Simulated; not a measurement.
Reactions of Cl₂GaHSe, SMILES `[Cl][Ga]([Cl])[SeH]`.

Isolated molecules relaxed with PBE0-D4/def2-TZVP; ΔE leaves out vibrations. CBS: MP2 limit from def2 TZ/QZ plus the TZ coupled-cluster correction, frozen cores. This one scheme is used for every species. Functionals use def2-TZVPP. For Ga, Se outer-core shells are correlated without core-valence functions, which leaves a few kJ/mol of doubt a bond. Scalar relativity is left out up to krypton. Each species was taken in one conformer, which may not be the lowest.

```
                                                                                   reaction  CCSD(T)/CBS(def2) (kcal/mol)
                  `[Cl][Ga]([Cl])[SeH]` + `O=C=NBCl` → `O=C=[N][Ga]([Cl])[Cl]` + `ClB[SeH]`                          14.9
`[Cl][Ga]([Cl])[SeH]` + `N=C(O)[SiH2][SiH3]` → `N=C(O)[SiH2][SeH]` + `[SiH3][Ga]([Cl])[Cl]`                             ?
                `[Cl][Ga]([Cl])[SeH]` + `C[SiH]1CO1` → `C[Si]1([SeH])CO1` + `[Cl][GaH][Cl]`                             ?
    `[Cl][Ga]([Cl])[SeH]` + `[CH3][AlH][CH]=N` → `[CH3][AlH][C](=N)[SeH]` + `[Cl][GaH][Cl]`                          25.2
                                `[Cl][Ga]([Cl])[SeH]` + CH₃OH → `C[O][Ga]([Cl])[Cl]` + H₂Se                          12.9
                       `[Cl][Ga]([Cl])[SeH]` + `C=CN=C` → `C=C/N=C\[SeH]` + `[Cl][GaH][Cl]`                             ?
                  `[Cl][Ga]([Cl])[SeH]` + `CO[SiH2]F` → `CO[SiH](F)[SeH]` + `[Cl][GaH][Cl]`                           9.0
`[Cl][Ga]([Cl])[SeH]` + `C[O][Ga]([OH])[OH]` → `C[O][Ga]([Cl])[Cl]` + `[OH][Ga]([OH])[SeH]`                           0.5
                            `[Cl][Ga]([Cl])[SeH]` + CH₃OH → `[OH][Ga]([Cl])[Cl]` + `C[SeH]`                           0.2
           `[Cl][Ga]([Cl])[SeH]` + `NC([SiH3])S` → `NC([SiH3])[SeH]` + `[SH][Ga]([Cl])[Cl]`                           4.3
```

Fill in the missing values. (Estimate.)

The program gave: `[Cl][Ga]([Cl])[SeH]` + `N=C(O)[SiH2][SiH3]` → `N=C(O)[SiH2][SeH]` + `[SiH3][Ga]([Cl])[Cl]`: +6.7 kcal/mol; `[Cl][Ga]([Cl])[SeH]` + `C[SiH]1CO1` → `C[Si]1([SeH])CO1` + `[Cl][GaH][Cl]`: +6.5 kcal/mol; `[Cl][Ga]([Cl])[SeH]` + `C=CN=C` → `C=C/N=C\[SeH]` + `[Cl][GaH][Cl]`: +30.8 kcal/mol.

Largest T1 diagnostic: 0.016, for `O=C=NBCl`.

Wall times of runs on species here (3 to 12 atoms): PBE0-D4/def2-TZVPP single point (26 runs), 0.56 to 16 s each on 2 to 4 threads; PBE0-D4/def2-TZVP relaxation (26 runs), 3.7 s to 2.5 min each on 2 to 4 threads, plus one NVIDIA H100 GPU for 3 of the runs; PBE0-D4/def2-TZVP vibrational analysis (18 runs), 4.5 s to 2.8 min each on 2 to 4 threads, plus one NVIDIA H100 GPU for 2 of the runs; CCSD(T)/def2-TZVPP single point (26 runs), 1.4 s to 7 min each on 2 to 4 threads, plus one NVIDIA H100 GPU for 3 of the runs. They ran on various AMD EPYC, Arm Neoverse and Intel Xeon processors (where recorded). Some hosts and some GPUs were shared with other jobs. The program was a development build.
